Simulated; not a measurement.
All-electron atom: Bk IV in [Rn] 5f7 6d1 (not the ground configuration). Method: Dirac Kohn-Sham, LDA (Slater exchange, Perdew-Wang correlation), spin-unpolarised, spherical densities, finite nucleus; open shells are shared between the two j in proportion to 2j + 1; Fermi nuclear charge, rms radius 5.82 fm (estimated from 0.836 A^(1/3) + 0.57 fm); computed with a radial shooting solver on a logarithmic mesh with Libxc functionals.

Unscreened Slater integrals over Kohn-Sham orbitals (cm^-1). Large and small components are both included.

\begin{tabular}{lr}
integral & value \\ \hline
F0(6d5/2,6d5/2) & 84730 \\
F2(6d5/2,6d5/2) & 45829 \\
F4(6d5/2,6d5/2) & 30838 \\
F0(6d5/2,6d3/2) & 86362 \\
F2(6d5/2,6d3/2) & 46595 \\
G2(6d5/2,6d3/2) & 46481 \\
G4(6d5/2,6d3/2) & 31277 \\
F0(6d5/2,5f7/2) & 103560 \\
F2(6d5/2,5f7/2) & 34351 \\
F4(6d5/2,5f7/2) & 18221 \\
G1(6d5/2,5f7/2) & 17920 \\
G3(6d5/2,5f7/2) & 14051 \\
G5(6d5/2,5f7/2) & 10764 \\
F0(6d5/2,5f5/2) & 103930 \\
F2(6d5/2,5f5/2) & 33643 \\
F4(6d5/2,5f5/2) & 17626 \\
G1(6d5/2,5f5/2) & 16606 \\
G3(6d5/2,5f5/2) & 13238 \\
G5(6d5/2,5f5/2) & 10197 \\
F0(6d3/2,6d3/2) & 88126 \\
F2(6d3/2,6d3/2) & 47578 \\
F0(6d3/2,5f7/2) & 107160 \\
F2(6d3/2,5f7/2) & 36982 \\
G3(6d3/2,5f7/2) & 15940 \\
G5(6d3/2,5f7/2) & 12129 \\
F0(6d3/2,5f5/2) & 107570 \\
F2(6d3/2,5f5/2) & 36261 \\
G1(6d3/2,5f5/2) & 19330 \\
G3(6d3/2,5f5/2) & 15060 \\
F0(5f7/2,5f7/2) & 174920 \\
F2(5f7/2,5f7/2) & 87119 \\
F4(5f7/2,5f7/2) & 56936 \\
F6(5f7/2,5f7/2) & 41818 \\
F0(5f7/2,5f5/2) & 177040 \\
F2(5f7/2,5f5/2) & 88205 \\
F4(5f7/2,5f5/2) & 57672 \\
G2(5f7/2,5f5/2) & 88077 \\
G4(5f7/2,5f5/2) & 57603 \\
G6(5f7/2,5f5/2) & 42322 \\
F0(5f5/2,5f5/2) & 179240 \\
F2(5f5/2,5f5/2) & 89394 \\
F4(5f5/2,5f5/2) & 58492 \\
\end{tabular}

Run time: the run behind this took 0.32 s on one thread (processor not recorded).
